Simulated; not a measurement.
Total energies of `c1c[se]c(-c2ccc(-c3ccc(-c4ccc(-c5ccc(-c6ccc(-c7ccc(-c8ccc(-c9ccc[se]9)[se]8)[se]7)[se]6)[se]5)[se]4)[se]3)[se]2)c1` from the program at LDA (SPW92)/def2-TZVP, gas phase (1 Eh = 27.2114 eV = 2625.5 kJ/mol). The reference geometry is relaxed at PBE-D4/def2-SVP.

| state | geometry | energy (Eh) |
| --- | --- | --- |
| charge 0 singlet | reference | -22955.00865 |
| charge 1 doublet | reference | -22954.79983 |
| charge -1 doublet | reference | -22955.09612 |
| free C atom (triplet) | – | -37.46560 |
| free Se atom (triplet) | – | -2398.04669 |
| free H atom (doublet) | – | -0.47838 |

Single mean-field runs in def2-TZVP are fitted with def2-universal-jkfit.

**Question.** Work out the vertical ionisation energy to the doublet.

**Answer.** E(charge 1 doublet) − E(charge 0 singlet) = -22954.79983 − (-22955.00865) = 0.20882 Eh = 5.68 eV. For comparison, −ε of the highest occupied level is 4.61 eV at this level, 1.07 eV less.

**Question.** Work out the vertical electron affinity, to the doublet.

**Answer.** E(charge 0 singlet) − E(charge -1 doublet) = -22955.00865 − (-22955.09612) = 0.08747 Eh = 2.38 eV. The basis lacks diffuse functions, which makes affinities too small.

**Question.** Give the fundamental gap IE − EA, the Mulliken electronegativity (IE + EA)/2 and the hardness (IE − EA)/2.

**Answer.** From the values in Eh: IE − EA = 0.20882 − 0.08747 = 0.12135 Eh = 3.30 eV; (IE + EA)/2 = 4.03 eV; (IE − EA)/2 = 1.65 eV. The HOMO–LUMO gap of the same run is 1.18 eV, 2.12 eV smaller than the fundamental gap.

**Question.** What is the binding energy per atom against free atoms?

**Answer.** Atoms: 36 × (-37.46560) + 9 × (-2398.04669) + 20 × (-0.47838) = -22940.74941 Eh. Binding: -22940.74941 − (-22955.00865) = 14.25924 Eh = 388.01 eV, or 5.97 eV for each of 65 atoms (no zero-point energy, no counterpoise term).

The restricted singlet is unstable towards broken spin symmetry in Hartree–Fock (as tested in another run); at LDA (SPW92)/def2-TZVP this wasn't settled.

Timing: 3 timed runs behind this (inputs of 65 atoms) took 7.5 to 13 s of wall time each, on one NVIDIA H100 GPU, with 11 threads of AMD EPYC 7R13. Launch command: `dft run in.yaml --threads 11 --pin off --events-out ev --progress --plain --max-ram 110592MiB --backend cuda --devices 0, --max-vram 75GiB`. The hosts were shared, so the times are rough. The program was a development build.
